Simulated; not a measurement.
Ideal-gas functions of CH5NSSi (`NC1[SiH2]S1`) at 800 K and 1 bar, from a frequency run at PBE0-D4/def2-TZVP.

Molar mass 91.21 g/mol, point group C1 (symmetry number 1), electronic degeneracy 1, moments of inertia 82.545, 117.592, 179.454 u Å². Harmonic wavenumbers (cm⁻¹, unscaled): 237, 269, 372, 430, 538, 582, 599, 696, 748, 766, 959, 963, 1163, 1236, 1381, 1670, 2233, 2248, 3168, 3543, 3634.

Use S(trans) = R[1.5 ln M + 2.5 ln T − 1.1517]; rotational temperatures θ = 24.2544 K / I; S(rot) = R[ln(√π/σ · √(T³/θAθBθC)) + 1.5]; for each mode x = 1.438777 ν̃/T, S = R[x/(eˣ − 1) − ln(1 − e⁻ˣ)] and H = RT x/(eˣ − 1); 1 cm⁻¹ = 0.0119627 kJ/mol; R = 8.31446 J/(mol·K).

Problem. By hand: the entropy, in J/(mol·K).

Solution. Translation 185.7. Rotation: θ = 0.2938, 0.2063, 0.1352 K, giving 120.6. Vibration, mode by mode: 15.47, 14.43, 11.81, 10.66, 8.91, 8.30, 8.09, 6.97, 6.45, 6.28, 4.74, 4.71, 3.55, 3.20, 2.60, 1.73, 0.76, 0.75, 0.19, 0.10, 0.09, in all 119.8. Electronic 0.0. Sum 426.1 J/(mol·K).

Problem. By hand: H − E and G − E in kJ/mol, counted from the electronic energy.

Solution. Zero-point energy ½ × 27435 × 0.0119627 = 164.1; thermal vibration 53.1; translation, rotation and pV give 4 RT = 26.6. H − E = 243.8 kJ/mol, and G − E = 243.8 − 800 × 426.1/1000 = -97.1 kJ/mol.

Vibration gives 28 % of the entropy. The sum counts one conformer and one mirror image; others add a mixing term.

Wall-clock times of runs on this molecule (9 atoms): PBE0-D4/def2-TZVP relaxation, 49 s; PBE0-D4/def2-TZVP vibrational analysis, 2.7 min. They ran on 2 threads of Intel Xeon 6975P-C. The hosts were shared, and the program was a development build.
